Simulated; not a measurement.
Md68+, configuration [Ar] 3d10 4s2 4p3. All-electron calculation, non-relativistic Kohn-Sham, PBE, spin-polarised, spherical densities, point nucleus; open shells are filled with parallel spins first (spin-orbit coupling, left out, can overturn this in heavy ions); relativity is left out, which matters for an element this heavy. Program: a radial shooting solver on a logarithmic mesh with Libxc functionals.

Radial electron density D(r) = 4 pi r^2 rho(r):

```
   r/bohr * D(r) (the largest magnitude, 185, reaches the edge; | marks zero)
 0.001287 |   *
 0.001452 |   *
 0.001637 |    *
 0.001831 |     *
 0.002064 |       *
 0.002327 |        *
 0.002624 |          *
 0.002958 |            *
 0.003336 |               *
 0.003761 |                 *
 0.004207 |                    *
 0.004743 |                       *
 0.005348 |                          *
 0.006029 |                             *
 0.006798 |                                *
 0.007665 |                                  *
 0.008642 |                                    *
 0.009666 |                                      *
   0.0109 |                                      *
  0.01229 |                                      *
  0.01385 |                                     *
  0.01562 |                                    *
  0.01761 |                                   *
  0.01986 |                                   *
  0.02221 |                                    *
  0.02504 |                                      *
  0.02824 |                                          *
  0.03184 |                                              *
   0.0359 |                                                  *
  0.04047 |                                                     *
  0.04563 |                                                      *
  0.05104 |                                                     *
  0.05755 |                                                  *
  0.06489 |                                              *
  0.07316 |                                           *
  0.08249 |                                           *
    0.093 |                                             *
   0.1049 |                                                *
   0.1173 |                                                *
   0.1322 |                                             *
   0.1491 |                                     *
   0.1681 |                            *
   0.1895 |                   *
   0.2137 |             *
    0.241 |          *
   0.2695 |         *
   0.3039 |       *
   0.3426 |     *
   0.3863 |  *
   0.4356 |*
   0.4911 |*
   0.5537 *
   0.6193 *
   0.6983 *
   0.7873 *
```

D(r) has 3 maxima, at r = 0.0113, 0.0449, 0.114 bohr, and minima at 0.0191, 0.0780 bohr, inside which lie 1.91, 11.40 electrons.

Time and hardware: the calculation behind this needed 0.18 s on one thread (processor not recorded).
